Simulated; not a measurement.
The numbers below are computed, except where a source is named.
Species: Am10+. Configuration: [Hg] 5f3 6p2.

Code: a radial shooting solver on a logarithmic mesh with Libxc functionals. Model: Dirac Kohn-Sham, LDA (Slater exchange, Perdew-Wang correlation), spin-unpolarised, spherical densities, point nucleus; open shells fill j = l - 1/2 first.

Energy parts (eV):
part                       energy
total                  -829442.69
kinetic                1037434.59
electron-nucleus      -2148458.40
Hartree                 294847.64
exchange-correlation    -13266.52

Orbitals (lengths in bohr, moments of r in powers of bohr; <r^-3> diverges for s and p1/2):
1s1/2: occ. 2; eigenvalue (eV) -125398.9
2s1/2: occ. 2; eigenvalue (eV) -23832.44
2p1/2: occ. 2; eigenvalue (eV) -23007.44
2p3/2: occ. 4; eigenvalue (eV) -18513.13; <r^-3> 39700
3s1/2: occ. 2; eigenvalue (eV) -6191.374
3p1/2: occ. 2; eigenvalue (eV) -5816.975
3p3/2: occ. 4; eigenvalue (eV) -4772.629; <r^-3> 9984
3d3/2: occ. 4; eigenvalue (eV) -4188.125; <r^-3> 1784
3d5/2: occ. 6; eigenvalue (eV) -3980.203; <r^-3> 1346
4s1/2: occ. 2; eigenvalue (eV) -1718.406
4p1/2: occ. 2; eigenvalue (eV) -1548.437
4p3/2: occ. 4; eigenvalue (eV) -1271.222; <r^-3> 2684
4d3/2: occ. 4; eigenvalue (eV) -1003.175; <r^-3> 453.6
4d5/2: occ. 6; eigenvalue (eV) -952.7571; <r^-3> 332.7
4f5/2: occ. 6; eigenvalue (eV) -599.7095; <r^-3> 83.93
4f7/2: occ. 8; eigenvalue (eV) -586.1864; <r^-3> 78.21
5s1/2: occ. 2; eigenvalue (eV) -502.5575
5p1/2: occ. 2; eigenvalue (eV) -434.5822
5p3/2: occ. 4; eigenvalue (eV) -364.9551; <r^-3> 674.0
5d3/2: occ. 4; eigenvalue (eV) -264.9907; <r^-3> 97.62
5d5/2: occ. 6; eigenvalue (eV) -254.3090; <r^-3> 70.88
6s1/2: occ. 2; eigenvalue (eV) -185.5648
6p1/2: occ. 2; eigenvalue (eV) -162.1096
6p3/2: occ. 0; eigenvalue (eV) -145.2497; <r^-3> 166.8
5f5/2: occ. 3; eigenvalue (eV) -143.3758; <r^-3> 11.44
5f7/2: occ. 0; eigenvalue (eV) -141.5907; <r^-3> 10.61
6d3/2: occ. 0; eigenvalue (eV) -112.3036; <r^-3> 22.87
6d5/2: occ. 0; eigenvalue (eV) -109.7778; <r^-3> 17.00
7s1/2: occ. 0; eigenvalue (eV) -95.6049

The highest occupied level is 5f5/2 at -143.38 eV. The configuration is held as typed, so some empty levels lie below it. Summed over all electrons, <r^2> = 27.25 bohr^2, which gives a Langevin (diamagnetic) susceptibility term of -21.6 x 10^-6 cm^3/mol. For comparison, the ionisation energy in NIST's Atomic Spectra Database is 163 eV (theoretical). In exact Kohn-Sham theory the highest level is minus the ionisation energy; the functional's error, spin-orbit coupling or QED terms that a run lacks, the filling of open shells and the uncertainty of a tabulated value can all part the two. The density falls to 0.001 e/bohr^3 at r = 2.60 bohr.

Beside tabulated values, note that spin-unpolarised runs miss the spin-polarisation part of the exchange energy of open shells.

Time and hardware: the calculation behind this needed 0.15 s of wall time on one thread (processor not recorded).
